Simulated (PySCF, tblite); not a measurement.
Isomers of C8H8F (doublet state), one GFN2-xTB conformer each. Single-point energies are computed at B3LYP/pcH-1 (PySCF, gas phase, no added dispersion term), electronic only. GFN2-xTB treats the open shell by occupation alone, and not every SCF solution was tested for stability.

| SMILES | GFN2-xTB relative energy (kcal/mol) |
| --- | --- |
| C#C[C](C)/C=C(\F)C=C | 0.0 |
| C=[C]C(=C)/C=C(\F)C=C | 18.3 |

Conformers: `[CH:1]#[C:2][C:3]([CH3:4])/[CH:5]=[C:6](\[F:7])[CH:8]=[CH2:9]` (doublet state) with C2–C3–C5–C6 180°, C5–C6–C8–C9 180°; `[CH2:1]=[C:2][C:3](=[CH2:4])/[CH:5]=[C:6](\[F:7])[CH:8]=[CH2:9]` (doublet state) with C2–C3–C5–C6 3°, C5–C6–C8–C9 -178°.

Task: What does B3LYP/pcH-1 give for the same structures?

Result: 
| SMILES | B3LYP/pcH-1 E (Eh) | B3LYP/pcH-1 (kcal/mol) | GFN2-xTB (kcal/mol) | point group |
| --- | --- | --- | --- | --- |
| C#C[C](C)/C=C(\F)C=C | -409.41515 | 0.0 | 0.0 | Cs |
| C=[C]C(=C)/C=C(\F)C=C | -409.39534 | 12.4 | 18.3 | near Cs |

Both levels put the same isomer lowest. 

Task: What happens when harmonic zero-point energies from GFN2-xTB frequencies are added?

Result: 
```json
{"SMILES": "C#C[C](C)/C=C(\\F)C=C", "ZPE (kcal/mol)": "79.6", "electronic (kcal/mol)": "0.0", "with ZPE (kcal/mol)": "0.0"}
{"SMILES": "C=[C]C(=C)/C=C(\\F)C=C", "ZPE (kcal/mol)": "78.6", "electronic (kcal/mol)": "12.4", "with ZPE (kcal/mol)": "11.4"}
```

The zero-point energies span 1.0 kcal/mol. The order is unchanged.

Wall times with 17 atoms in the input: PySCF (2 runs), 90 s to 1.7 min each. They ran on one thread of Arm Neoverse V1 or Arm Neoverse V2. The times give a sense of scale. The hosts were shared, so the times are rough.
